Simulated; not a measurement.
Reactions of `N[SiH]1[SiH2]C1[SiH3]`.

Program: an electronic-structure code. Geometries: PBE0-D4/def2-TZVP. ΔE: electronic, gas phase. CCSD(T)/CBS adds triple-zeta CCSD(T) − MP2 to the extrapolated MP2 energy (def2 sets, frozen cores). DFT in def2-TZVPP. def2 core potentials past Kr. For Ge, Sn outer-core shells are correlated without core-valence functions, which leaves a few kJ/mol of doubt a bond. Scalar relativity is left out up to krypton. Each species was taken in one conformer, which may not be the lowest. Close contacts that the SMILES don't draw, and that count in the energies: H···Al 1.90 Å in `[OH][Al]1[CH2][CH]1[SiH3]`.

```csv
reaction,ωB97M-V (kcal/mol),HF/CBS(def2) (kcal/mol),B2PLYP (kcal/mol),ωB97X-V (kcal/mol),CCSD(T)/CBS(def2) (kcal/mol)
`N[Si@@H]1[SiH2][C@H]1[SiH3]` + `C[O][SnH]([OH])[Cl]` → `C[O][SnH]([Cl])[O][SiH3]` + `N[SiH]1C[SiH2]1`,-18.4,-24.3,-19.6,-18.8,-18.5
`N[Si@@H]1[SiH2][C@H]1[SiH3]` + `NCS` → `[SiH3]NCS` + `N[SiH]1C[SiH2]1`,-5.3,-7.9,-6.6,-5.5,-4.7
`N[Si@@H]1[SiH2][C@H]1[SiH3]` + `[OH][Al]1[CH2][CH2]1` → `[OH][Al]1[CH2][CH]1[SiH3]` + `N[SiH]1C[SiH2]1`,-0.3,4.4,0.8,0.2,0.2
`N[Si@@H]1[SiH2][C@H]1[SiH3]` + `CBS` → `CBS[SiH3]` + `N[SiH]1C[SiH2]1`,-5.3,-6.5,-6.0,-5.5,-5.1
`N[Si@@H]1[SiH2][C@H]1[SiH3]` + `NC(O)=S` → `OC(=S)N[SiH3]` + `N[SiH]1C[SiH2]1`,-6.3,-7.4,-7.0,-6.2,-6.3
`N[Si@@H]1[SiH2][C@H]1[SiH3]` + `[NH2][Ge][OH]` → `[NH2][Ge][O][SiH3]` + `N[SiH]1C[SiH2]1`,-18.4,-24.6,-20.5,-18.7,-18.3
```

Largest T1 diagnostic: 0.016, for `NC(O)=S`.

Wall times of runs on species here (6 to 14 atoms): PBE0-D4/def2-TZVPP single point (14 runs), 1.1 to 8 s each on 2 to 4 threads, plus one NVIDIA H100 GPU for one of the runs; PBE0-D4/def2-TZVP vibrational analysis (8 runs), 29 s to 3.4 min each on 2 to 4 threads. They ran on various AMD EPYC, Arm Neoverse and Intel Xeon processors (where recorded). Some hosts and some GPUs were shared with other jobs. The program was a development build.
